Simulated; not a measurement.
# Abstraction of H: SbH2Cl + SiH(CH3)Cl → SbHCl + SiH2(CH3)Cl

Species: SbH2Cl `[Cl][SbH2]`, singlet; SiH(CH3)Cl, doublet; SbHCl `[Cl][SbH]`, doublet; SiH2(CH3)Cl, singlet. A radical takes H: the energy is the difference in strength between the Sb–H bond broken and the Si–H bond made.

Shapes, held fixed at every level: PBE0-D4/def2-TZVP. Programs: an electronic-structure code. The zero-point and thermal change to 298 K, harmonic and unscaled (PBE0-D4/def2-TZVP), is +3.8 kJ/mol.

Problem. Estimate ΔH(298 K) of this reaction.

Solution. The highest level, CCSD(T)/def2-TZVPP, gives ΔH(298 K) = -116.6 kJ/mol; the levels span -125.3 to -99.4. The column of differences is taken from that level and isn't an error. No measured value is set beside it here. Open shells run unrestricted unless RO is named. For atoms past krypton def2 sets carry core potentials with scalar relativity. Correlated rows may include outer-core shells of Sb, which these sets cover unevenly. Core time is wall time times threads, on shared x86 and Arm servers, and rough.

| level | kind | ΔH(298 K) (kJ/mol) | less CCSD(T)/def2-TZVPP | core time (sum over the molecules) |
| --- | --- | --- | --- | --- |
| SPW92/def2-TZVPP | LDA | -99.4 | +17.2 | 9.7 s |
| B3LYP-D4/def2-TZVPP | global hybrid | -112.4 | +4.2 | 27 s |
| BHLYP-D4/def2-TZVPP | global hybrid | -120.5 | -3.9 | 21 s |
| wB97M-V/def2-TZVPP | range-separated hybrid | -125.3 | -8.7 | 81 s |
| MP2/def2-SVP | perturbation theory | -122.0 | -5.4 | – |
| CCSD(T)/def2-SVP | coupled cluster or CI | -120.8 | -4.2 | 12 s |
| CCSD/def2-SVP | coupled cluster or CI | -122.0 | -5.4 | – |
| CCSD(T)/def2-TZVPP | coupled cluster or CI | -116.6 | 0.0 | 3.4 min |

Run times: 28 timed runs behind this (inputs of 3 to 8 atoms) took 0.55 to 74 s of wall time each (median 3.8 s), on 2 threads of AMD EPYC 7R13 (where recorded), plus one NVIDIA H100 GPU for one of the runs. For example: CCSD(T)/def2-SVP single point (4 runs), 0.7 to 3.1 s each on 2 threads; PBE0-D4/def2-TZVP vibrational analysis (4 runs), 16 to 74 s each on 2 threads. This isn't a like-for-like benchmark. Some hosts and some GPUs were shared, and the program was a development build.
